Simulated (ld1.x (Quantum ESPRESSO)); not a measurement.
# Fe (Z = 26): PAW pseudisation with PBE, fully relativistic reference atom.

Fe (Z = 26), PAW, made with ld1.x (Quantum ESPRESSO) 7.5 (PBE, fully relativistic). Core [Ne] 3s2, reference 3p6 3d6 4s2 4p0. Waves: 4s (bound): rcut 1.86, rcutus 2.54 bohr; 4s channel at 0.7 Ry: rcut 1.86, rcutus 2.54 bohr; 3p (bound): rcut 1.58, rcutus 1.76 bohr; 4p (bound, empty): rcut 1.58, rcutus 1.76 bohr; 3d (bound): rcut 1.80, rcutus 2.14 bohr; 3d channel at 3.85 Ry: rcut 1.80, rcutus 2.14 bohr; 4f channel at 0.35 Ry: rc 2.42 bohr. Local part: the f channel. Core correction: Bessel-smoothed model core inside 1.05 bohr. Augmentation charge: BESSEL, radius 1.24 bohr.

Open shells are filled in proportion to 2j + 1 (rel_dist='average').

Calculated quality:

* Configuration tests: test run stopped at test 1 of 7 (negative rho)

The ghost test of this file was not conclusive.

Generation and tests took about 1.9 s on one core of a shared server CPU.
